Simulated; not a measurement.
**Nudged elastic band run: ClFGeH4**

Input file:

```yaml
crystal:
  periodic: [false, false, false]
  atoms:
    - { symbol: Ge, position_ang: [0.353776, 0.0, -0.278285] }
    - { symbol: F, position_ang: [-0.068938, 0.0, 1.414952] }
    - { symbol: H, position_ang: [1.877812, 0.0, -0.322214] }
    - { symbol: H, position_ang: [-0.253885, 1.269534, -0.862131] }
    - { symbol: H, position_ang: [-0.253885, -1.269534, -0.862131] }
    - { symbol: Cl, position_ang: [-3.258077, 0.0, 1.993171] }
    - { symbol: H, position_ang: [-1.986204, 0.0, 2.107637] }
basis:
  gaussian: { orbitals: def2-SVP }
hamiltonian:
  xc: hf
neb:
  order_check: false
  images: 7
  f_tol: 0.05
  max_iterations: 60
  final_atoms:
    - { symbol: Ge, position_ang: [-0.31927524, -3.48e-06, -0.63872387] }
    - { symbol: F, position_ang: [-0.24325701, 1.165e-05, 3.20852495] }
    - { symbol: H, position_ang: [0.84137859, -7.53e-06, 0.34348651] }
    - { symbol: H, position_ang: [-0.36898539, 1.26316813, -1.489153] }
    - { symbol: H, position_ang: [-0.3689852, -1.26316687, -1.48916556] }
    - { symbol: Cl, position_ang: [-2.15055941, -9.81e-06, 0.57270226] }
    - { symbol: H, position_ang: [-0.97971733, 7.92e-06, 2.68332771] }
  initial_path:
    images:
      - { positions_ang: [[0.353776, 0.0, -0.278285], [-0.068938, 0.0, 1.414952], [1.877812, 0.0, -0.322214], [-0.253885, 1.269534, -0.862131], [-0.253885, -1.269534, -0.862131], [-3.258077, 0.0, 1.993171], [-1.986204, 0.0, 2.107637]] }
      - { positions_ang: [[0.26951106, 0.0, -0.20383173], [-0.06653524, 0.0, 1.57323982], [1.78251578, 0.0, -0.35205013], [-0.36377242, 1.2683505, -0.77751205], [-0.36377242, -1.2683505, -0.77751205], [-3.04425045, 0.0, 1.67587555], [-1.80309729, 0.0, 2.05278958]] }
      - { positions_ang: [[0.18524612, 0.0, -0.12937846], [-0.06413249, 0.0, 1.73152765], [1.68721955, 0.0, -0.38188625], [-0.47365985, 1.267167, -0.69289311], [-0.47365985, -1.267167, -0.69289311], [-2.83042391, 0.0, 1.35858011], [-1.61999058, 0.0, 1.99794217]] }
      - { positions_ang: [[0.10098118, 0.0, -0.05492519], [-0.06172973, 0.0, 1.88981547], [1.59192333, 0.0, -0.41172238], [-0.58354727, 1.2659835, -0.60827416], [-0.58354727, -1.2659835, -0.60827416], [-2.61659736, 0.0, 1.04128466], [-1.43688387, 0.0, 1.94309475]] }
      - { positions_ang: [[0.01671624, 0.0, 0.01952808], [-0.05932698, 0.0, 2.0481033], [1.49662711, 0.0, -0.4415585], [-0.6934347, 1.2648, -0.52365521], [-0.6934347, -1.2648, -0.52365521], [-2.40277082, 0.0, 0.72398922], [-1.25377716, 0.0, 1.88824734]] }
      - { positions_ang: [[-0.06728163, -8.7e-07, -0.14503491], [-0.10530949, 2.91e-06, 2.33820871], [1.33281498, -1.88e-06, -0.24529725], [-0.61232237, 1.26439203, -0.76502966], [-0.61232232, -1.26439172, -0.7650328], [-2.33971797, -2.45e-06, 0.68616748], [-1.1852622, 1.98e-06, 2.08701743]] }
      - { positions_ang: [[-0.1512795, -1.74e-06, -0.3095979], [-0.15129199, 5.82e-06, 2.62831412], [1.16900285, -3.76e-06, -0.049036], [-0.53121004, 1.26398406, -1.00640411], [-0.53120995, -1.26398344, -1.00641039], [-2.27666512, -4.91e-06, 0.64834574], [-1.11674725, 3.96e-06, 2.28578753]] }
      - { positions_ang: [[-0.23527737, -2.61e-06, -0.47416089], [-0.1972745, 8.73e-06, 2.91841954], [1.00519072, -5.64e-06, 0.14722526], [-0.45009772, 1.26357609, -1.24777856], [-0.45009757, -1.26357516, -1.24778797], [-2.21361226, -7.36e-06, 0.610524], [-1.04823229, 5.94e-06, 2.48455762]] }
      - { positions_ang: [[-0.31927524, -3.48e-06, -0.63872387], [-0.24325701, 1.165e-05, 3.20852495], [0.84137859, -7.53e-06, 0.34348651], [-0.36898539, 1.26316813, -1.489153], [-0.3689852, -1.26316687, -1.48916556], [-2.15055941, -9.81e-06, 0.57270226], [-0.97971733, 7.92e-06, 2.68332771]] }
```

Launched with:

```bash
$ dft run input.yaml --threads 1 --pin off --max-ram 2048MiB --backend cpu --events-out ev --progress --plain --runs-dir out
```

Output, in part (warnings, iteration lines, the closing report on the highest movable image, with atoms numbered from 0):

```
NEB end point (image 0): max|allowed force component| = 5.305e-3 eV/Å (the criterion of neb.relax_end_points is 1.000e-2)
NEB end point (image 8): max|allowed force component| = 1.496e-2 eV/Å (the criterion of neb.relax_end_points is 1.000e-2)
NEB iter   1: max|band force component| = 5.649e0 eV/Å  barrier→ = 2.7065 eV  barrier← = 2.7898 eV  Δτ_max = 0.2000 Å  (303 SCF iters)
NEB iter   2: max|band force component| = 2.997e0 eV/Å  barrier→ = 2.0260 eV  barrier← = 2.1093 eV  Δτ_max = 0.2000 Å  (220 SCF iters)
NEB iter   3: max|band force component| = 1.303e0 eV/Å  barrier→ = 1.6775 eV  barrier← = 1.7608 eV  Δτ_max = 0.0941 Å  (221 SCF iters)
NEB iter   4: max|band force component| = 7.114e-1 eV/Å  barrier→ = 1.5964 eV  barrier← = 1.6796 eV  Δτ_max = 0.0431 Å  (224 SCF iters)
NEB iter   5: max|band force component| = 3.244e-1 eV/Å  barrier→ = 1.5653 eV  barrier← = 1.6485 eV  CI = image 4  Δτ_max = 0.0423 Å  (232 SCF iters)
NEB iter   6: max|band force component| = 2.476e-1 eV/Å  barrier→ = 1.5502 eV  barrier← = 1.6335 eV  CI = image 4  Δτ_max = 0.0442 Å  (225 SCF iters)
NEB iter   7: max|band force component| = 2.408e-1 eV/Å  barrier→ = 1.5464 eV  barrier← = 1.6297 eV  CI = image 4  Δτ_max = 0.0235 Å  (206 SCF iters)
NEB iter   8: max|band force component| = 8.209e-2 eV/Å  barrier→ = 1.5417 eV  barrier← = 1.6250 eV  CI = image 4  Δτ_max = 0.0071 Å  (193 SCF iters)
NEB iter   9: max|band force component| = 4.704e-2 eV/Å  barrier→ = 1.5417 eV  barrier← = 1.6249 eV  CI = image 4  Δτ_max = 0.0000 Å  (417 SCF iters)
Total energy: -71732.42077581 eV, -2636.1178415297 hartree
Atom 0 at    -0.123858     0.000000    -0.172645 Å, force     0.003482    -0.000000     0.025132 eV/Å
Atom 1 at    -0.082568     0.000002     1.883291 Å, force    -0.047098     0.000000    -0.022764 eV/Å
Atom 2 at     1.400321    -0.000000    -0.026372 Å, force    -0.000608     0.000000    -0.005938 eV/Å
Atom 3 at    -0.583770     1.320477    -0.747472 Å, force     0.002289     0.004743    -0.003793 eV/Å
Atom 4 at    -0.583770    -1.320476    -0.747472 Å, force     0.002289    -0.004743    -0.003793 eV/Å
Atom 5 at    -2.546229    -0.000000     1.021759 Å, force    -0.001449     0.000000    -0.002866 eV/Å
Atom 6 at    -1.069527    -0.000002     1.979910 Å, force     0.041095    -0.000000     0.014021 eV/Å
Dipole moment:     0.741471     0.000000    -0.387565 e Å
```

The run converged. A vibrational analysis at the climbing image gives one clearly imaginary mode, 302i cm⁻¹: a first-order saddle point. The orbitals stay closed-shell, which can raise the energy where a bond breaks towards radicals; this wasn't checked here.

Final band (atoms are numbered from 1 in the order of the input):

```tsv
image	path coordinate (Å)	energy (eV)	Ge1–F2 (Å)	Cl6–H7 (Å)	Ge1–Cl6 (Å)
0	0.00	0.00	1.75	1.28	4.27
1	0.53	0.01	1.75	1.28	3.87
2	1.07	0.11	1.76	1.28	3.39
3	1.60	0.75	1.82	1.35	2.94
4	2.14	1.54	2.06	1.76	2.70
5	2.69	1.10	2.43	1.94	2.39
6	3.24	0.39	2.87	2.07	2.25
7	3.79	-0.01	3.33	2.24	2.21
8	4.34	-0.08	3.85	2.41	2.20
```

Time of the run: 110 s on 1 thread of Arm Neoverse V1, on a shared host, peak memory 0.17 GiB.
